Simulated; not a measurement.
Problem. Valence configurations of the polonium ion Po+. All-electron calculation, Dirac Kohn-Sham, PBEsol, spin-unpolarised, spherical densities, point nucleus; open shells fill j = l - 1/2 first. Program: a radial shooting solver on a logarithmic mesh with Libxc functionals. Order these by energy: [Xe] 4f14 5d10 6s1 6p4; [Xe] 4f12 5d10 6s1 6p6; [Xe] 4f14 5d10 6p5; [Hg] 6p3; [Xe] 4f14 5d10 6s0.5 6p4.5; [Xe] 4f14 5d9 6s2 6p4; [Xe] 4f13 5d10 6s2 6p4; [Xe] 4f14 5d9.5 6s2 6p3.5; [Xe] 4f13 5d10 6s1 6p5; [Xe] 4f14 5d8 6s2 6p5.

Solution. From the lowest, in eV above it: [Hg] 6p3 0.000; [Xe] 4f14 5d10 6s1 6p4 12.742; [Xe] 4f14 5d9.5 6s2 6p3.5 14.226; [Xe] 4f14 5d10 6s0.5 6p4.5 19.249; [Xe] 4f14 5d10 6p5 25.844; [Xe] 4f14 5d9 6s2 6p4 29.335; [Xe] 4f14 5d8 6s2 6p5 62.198; [Xe] 4f13 5d10 6s2 6p4 175.55; [Xe] 4f13 5d10 6s1 6p5 189.48; [Xe] 4f12 5d10 6s1 6p6 386.26. NIST lists [Hg] 6p3 as the ground configuration; this level of theory agrees among the configurations tried. The energies are those of spherical spin-averaged densities, not of single terms.

Timing: 10 timed runs behind this needed 0.17 to 0.18 s of wall time each (median 0.18 s), on one thread (processor not recorded).
